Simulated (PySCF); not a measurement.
Isomers of C5H8O3, one GFN2-xTB conformer each. Single-point energies are computed at PBE0/pcSseg-1 (PySCF, gas phase, no added dispersion term), electronic only.

Question: Rank them by PBE0/pcSseg-1 energy, lowest first (kJ/mol).
A. `[O:1]=[C:2]([OH:3])[C@H:4]1[CH2:5][CH2:6][CH2:7][O:8]1` with O1–C2–O3–H -1°, O1–C2–C4–C5 -72°, C2–C4–C5–C6 120°, C4–C5–C6–C7 -22°, C5–C6–C7–O8 37°, C6–C7–O8–C4 -39°
B. `[CH3:1][C@H:2]([OH:3])/[CH:4]=[CH:5]\[O:6][CH:7]=[O:8]` with C1–C2–O3–H 176°, C1–C2–C4–C5 -141°, C4–C5–O6–C7 -58°, C5–O6–C7–O8 -2°
C. `[CH3:1][O:2][C@@H:3]([CH3:4])[O:5][CH:6]=[C:7]=[O:8]` with C1–O2–C3–C4 174°, O2–C3–O5–C6 163°, C3–O5–C6–C7 -4°

Answer: A (0.0), B (97.8), C (236.9).

As drawn, the lowest has an O–H bond and a C(=O)–O unit, which the highest lacks; the highest has cumulated double bonds and a C=C bond outside aromatic rings, which the lowest lacks. GFN2-xTB itself gives, in the same order: 0.0, 118.2, 184.1. Both levels put the same isomer lowest; measured from each level's own lowest isomer, the values differ by up to 52.8 kJ/mol (CO[C@@H](C)OC=C=O: 184.1 against 236.9).

Which frontier levels, dipoles and rotational constants go with these structures?

| SMILES | HOMO (eV, PBE0/pcSseg-1) | LUMO (eV) | dipole (D) | A, B, C (MHz) |
| --- | --- | --- | --- | --- |
| O=C(O)[C@H]1CCCO1 | -7.34 | 0.16 | 2.10 | 4145, 1530, 1420 |
| C[C@H](O)/C=C\OC=O | -7.49 | -0.65 | 2.79 | 3459, 1522, 1220 |
| CO[C@@H](C)OC=C=O | -6.24 | -1.69 | 0.99 | 3709, 1211, 1092 |

Timing: 3 timed runs behind this (PBE0/pcSseg-1 NMR shielding; inputs of 16 atoms) needed 19 to 45 s of wall time each, on one thread of Arm Neoverse V2 (where recorded). Some hosts were shared, so the times are rough.
